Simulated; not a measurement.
Task: The curium ion Cm30+, 66 electrons, occupied as [Kr] 4d10 4f14 5s2 5p4. Calculated with a radial shooting solver on a logarithmic mesh with Libxc functionals: scalar-relativistic Kohn-Sham, LB94 model potential, spin-polarised, spherical densities, finite nucleus; open shells are filled with parallel spins first (spin-orbit coupling, left out, can overturn this in heavy ions); Fermi nuclear charge, rms radius 5.8153 fm. Some entries of the table are withheld. Estimate them.

orbital,occ.,eigenvalue (Ry),<1/r> (bohr^-1)
1s up,1,-9553.032,132.7
1s down,1,-9553.027,132.7
2s up,1,-1870.199,31.34
2s down,1,-1870.164,31.34
2p up,3,-1542.600,25.56
2p down,3,-1542.553,25.56
3s up,1,-526.1492,11.51
3s down,1,-526.1110,11.51
3p up,3,-436.0575,9.909
3p down,3,-436.0212,9.909
3d up,5,-362.9093,9.151
3d down,5,-362.8798,9.151
4s up,1,-182.4040,5.061
4s down,1,-182.3671,5.059
4p up,3,-152.8594,4.414
4p down,3,-152.8413,4.411
4d up,5,-124.9053,4.008
4d down,5,-124.9015,4.005
4f up,7,(1),3.698
4f down,7,(2),3.696
5s up,1,-84.72117,2.497
5s down,1,-84.71499,2.505
5p up,3,(3),(4)
5p down,1,(5),(6)

Result: 
(1) 4f up eigenvalue (Ry): -96.11557
(2) 4f down eigenvalue (Ry): -96.11058
(3) 5p up eigenvalue (Ry): -74.04111
(4) 5p up <1/r> (bohr^-1): 2.219
(5) 5p down eigenvalue (Ry): -73.97209
(6) 5p down <1/r> (bohr^-1): 2.228

The run behind this took 0.24 s on one thread (processor not recorded).
